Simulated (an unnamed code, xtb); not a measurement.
PBE against PBE0 for CH6F2Si2 (SMILES F[SiH2][C@H](F)[SiH3]), multiplicity 1. Each level is taken at its own relaxed geometries (xtb for GFN2-xTB; the unnamed code for the rest; where no basis is named, def2-TZVP; DFT functionals carry a dispersion term only where D3 is named).

The structure compared is the lowest at PBE0 among those that both levels reach and that pass the checks made (modes over 15 cm⁻¹, clear bonding, no singlet with degenerate open orbitals and, where defined, T1 under 0.022 for singlets or 0.03 for open shells and <S²> within 0.1 of the pure value). Its geometry at PBE0:

```xyz
11

F      1.7677     0.0256    -1.5263
Si     1.4509     0.7074    -0.1141
C      0.0240    -0.1797     0.7289
F      0.4705    -1.3880     1.2921
Si    -1.4894    -0.5360    -0.3639
H      1.0435     2.1120    -0.3642
H      2.6753     0.6258     0.7145
H     -0.3059     0.4688     1.5548
H     -2.5705    -1.1217     0.4679
H     -1.9433     0.7589    -0.9377
H     -1.1227    -1.4730    -1.4520
```
Charge 0, spin multiplicity 1.

```json
[
 {"quantity": "F[SiH2][C@H](F)[SiH3] (C1) above F[SiH2][C@H](F)[SiH3] (C1) [another conformation, F–Si–C–Si torsions 169° against 47°] (kcal/mol)", "GFN2-xTB": "0.9", "PBE": "0.1", "PBE0": "0.2", "PBE − PBE0": "0.0"},
 {"quantity": "F[SiH2][C@H](F)[SiH3] (C1) above F[SiH2][C@H](F)[SiH3] (C1) [another conformation, F–C–Si–F torsions 176° against 77°] (kcal/mol)", "GFN2-xTB": "-0.6", "PBE": "0.4", "PBE0": "0.4", "PBE − PBE0": "0.0"},
 {"quantity": "mean C–H bond (Å)", "GFN2-xTB": "1.096", "PBE": "1.108", "PBE0": "1.101", "PBE − PBE0": "+0.008"},
 {"quantity": "mean C–Si bond (Å)", "GFN2-xTB": "1.916", "PBE": "1.902", "PBE0": "1.890", "PBE − PBE0": "+0.011"},
 {"quantity": "mean F–C bond (Å)", "GFN2-xTB": "1.404", "PBE": "1.427", "PBE0": "1.406", "PBE − PBE0": "+0.022"},
 {"quantity": "mean F–Si bond (Å)", "GFN2-xTB": "1.609", "PBE": "1.619", "PBE0": "1.600", "PBE − PBE0": "+0.019"},
 {"quantity": "mean Si–H bond (Å)", "GFN2-xTB": "1.458", "PBE": "1.493", "PBE0": "1.484", "PBE − PBE0": "+0.009"},
 {"quantity": "highest mode (cm⁻¹)", "GFN2-xTB": "2907", "PBE": "2928", "PBE0": "3017", "PBE − PBE0": "-89"},
 {"quantity": "harmonic zero-point energy (kcal/mol)", "GFN2-xTB": "38.59", "PBE": "38.90", "PBE0": "40.31", "PBE − PBE0": "-1.41"}
]
```

Energy differences are electronic, without zero-point terms. The ab initio and DFT runs are restricted. Only some starts were tried; other isomers or loose complexes may lie lower. Modes are matched by rank, not by symmetry. 

PBE0 is itself an approximate functional, so these are differences between two approximations. Differences are taken before rounding.
Bonds are judged by distance (1.2 times the sum of covalent radii, 1.32 for bridging hydrogen, 1.5 where pieces are held stiffly; atoms across a flat four-ring of two O, N, S or halogen bridges, and doubly bridged s-block atoms, are not joined).
